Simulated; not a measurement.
Bh+, configuration [Rn] 5f14 6d3 7s2 6f1 (not the ground configuration). All-electron calculation, Dirac Kohn-Sham, PBEsol, spin-unpolarised, spherical densities, finite nucleus; open shells fill j = l - 1/2 first; Fermi nuclear charge, rms radius 5.97 fm (estimated from 0.836 A^(1/3) + 0.57 fm). Program: a radial shooting solver on a logarithmic mesh with Libxc functionals.

Normalised radial functions P(r) = r R(r) (large component), r in bohr:

```
   r/bohr * 6p1/2 (the largest magnitude, 1.09, reaches the edge; | marks zero)
0.0007894                             |*
 0.001113                             |*
 0.001583                             |*
 0.002233                             |*
  0.00315                             | *
 0.004479                             |  *
 0.006319                             |  *
 0.008913                             |   *
  0.01267                             |    *
  0.01788                             |     *
  0.02522                             |    *
  0.03585                             |*
  0.05058                         *   |
  0.07134                     *       |
   0.1014                         *   |
   0.1431                             |     *
   0.2018                             |         *
    0.287                           * |
   0.4048              *              |
   0.5711                          *  |
    0.812                             |                    *
    1.145                             |                          *
    1.616                             |              *
    2.297                             |   *
     3.24                             |*
    4.571                             *
      6.5                             *
    9.168                             *
    12.93                             *
    18.39                             *
    25.94                             *
```

6p1/2: eigenvalue -81.719 eV, 4 radial nodes at r = 0.0394, 0.119, 0.274, 0.597 bohr, <r> = 1.14 bohr, 90 % of the charge inside 1.63 bohr.

Time and hardware: the calculation behind this took 0.22 s on one thread (processor not recorded).
